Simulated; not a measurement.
Reactions of `C=COC(C)=O`.

Program: an electronic-structure code. Geometries: PBE0-D4/def2-TZVP. ΔE: electronic, gas phase. CBS: MP2 limit from def2 TZ/QZ plus the TZ coupled-cluster correction, frozen cores. This one scheme is used for every species. Functionals use def2-TZVPP. Elements past krypton have def2 core potentials. For Sn outer-core shells are correlated without core-valence functions, which leaves a few kJ/mol of doubt a bond. Each species was taken in one conformer, which may not be the lowest.

```json
{"reaction": "`C=COC(C)=O` + `C[S][Sn][SH]` → `C[S][Sn][S]C` + `C=COC=O`", "CCSD/CBS(def2) (kJ/mol)": "81", "B2PLYP (kJ/mol)": "79"}
{"reaction": "`C=COC(C)=O` + `C=NC` → `C=NCC` + `C=COC=O`", "CCSD/CBS(def2) (kJ/mol)": "35", "B2PLYP (kJ/mol)": "36"}
{"reaction": "`C=COC(C)=O` + `NCF` → `C=CNCF` + acetic acid", "CCSD/CBS(def2) (kJ/mol)": "-25", "B2PLYP (kJ/mol)": "-24"}
{"reaction": "`C=COC(C)=O` → `O=CC1(O)CC1`", "CCSD/CBS(def2) (kJ/mol)": "79", "B2PLYP (kJ/mol)": "88"}
{"reaction": "`C=COC(C)=O` + H₂S → `C=CS` + acetic acid", "CCSD/CBS(def2) (kJ/mol)": "-24", "B2PLYP (kJ/mol)": "-23"}
{"reaction": "`C=COC(C)=O` → `CC1(C=O)CO1`", "CCSD/CBS(def2) (kJ/mol)": "103", "B2PLYP (kJ/mol)": "111"}
```

(1) Give the CCSD(T)/CBS values in the same order. (Estimate.)

Largest T1 diagnostic: 0.016, for `C[S][Sn][SH]`.

Answers

(1) The program gave: 77, 35, -25, 79, -24, 103 kJ/mol.

Wall times of runs on species here: PBE0-D4/def2-TZVP vibrational analysis (9 runs), 2.9 s to 3.3 min each. They ran on 2 to 4 threads of various AMD EPYC, Arm Neoverse and Intel Xeon processors (where recorded), plus one NVIDIA H100 GPU for one of the runs. Some shared hosts and GPUs; development build.
